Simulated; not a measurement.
# Isomers

Structures of C2H4SSi, closed shell, relaxed at PBE0-D4/def2-TZVP (vibrations not checked; lower isomers may exist, and structures with a doubtful reference or unclear bonds are left out). Program: an electronic-structure code. Basis: def2-TZVPP. Cores are frozen in the correlated methods. B3LYP uses VWN-RPA correlation.

(1) Rank them by CCSD(T) energy, lowest first, and give each one's height above the lowest. Links in brackets join atoms within 1.22 times the sum of their covalent radii (1.1 for two metals). (To be estimated.)
A.
C₂H₄SSi ([SiH2]=CC=S)
```
8
angstrom
Si -0.5484 1.2043 -0.4918
C 0.6087 0.0141 -0.0127
C 0.3153 -1.2716 0.5219
S -1.1613 -1.9196 0.7978
H -0.0490 2.4878 -1.0276
H -2.0145 1.0860 -0.4249
H 1.6580 0.2762 -0.1310
H 1.1911 -1.8772 0.7684
```
B.
C₂H₄SSi (CC=[Si]=S)
```
8
angstrom
C 0.2277 1.0577 0.3875
C -0.2394 -0.3698 0.3761
Si -0.2036 -1.4724 -0.9020
S -0.1744 -2.7506 -2.3438
H 0.6327 1.3731 -0.5753
H -0.5944 1.7375 0.6325
H 1.0127 1.2075 1.1351
H -0.6612 -0.7830 1.2900
```
C.
C₂H₄SSi ([CH3][SH][C][Si])
```
8
angstrom
C 0.0495 1.0895 0.2715
C 0.0870 -1.5370 -0.6953
Si 0.9289 -2.6155 -1.6116
S -0.8923 -0.4371 0.0081
H 0.2071 1.5228 -0.7149
H -0.5403 1.7637 0.8954
H 1.0052 0.8434 0.7309
H -0.9501 -0.7296 1.3461
```
D.
C₂H₄SSi (C#C[SiH2]S)
```
8
angstrom
Si -0.3228 0.8131 -0.3646
C -0.3301 -0.9572 0.0630
C -0.3247 -2.1259 0.3615
S 1.6569 1.5986 -0.4628
H -0.8795 1.0053 -1.7227
H -1.1407 1.5294 0.6422
H 1.9245 1.3623 0.8329
H -0.3214 -3.1600 0.6208
```

(2) Do PBE-D4, r2SCAN-D4, PBE0-D4, B3LYP-D4, wB97M-V, HF, MP2 give the same order? (A judgement: the text doesn't fix the answer.)

No T1 diagnostic of these runs exceeds 0.024. The restricted Hartree–Fock reference is unstable towards an unrestricted one at one or more of these structures.

For scale, one of the runs: CCSD(T)/def2-TZVPP, 202 basis functions, launched by `dft run in.yaml --threads 2 --pin off --events-out ev --progress --plain --max-ram 4352MiB`. Hardware: 2 CPU threads of an Arm Neoverse V2, shared host. Wall time 64 s; peak host memory 2.4 GiB.

Answers

(1) By the calculation: D (0.00 kcal/mol), B (11.75 kcal/mol), A (29.03 kcal/mol), C (67.17 kcal/mol). Heights count from the lowest.

(2) The calculation gives: All do.
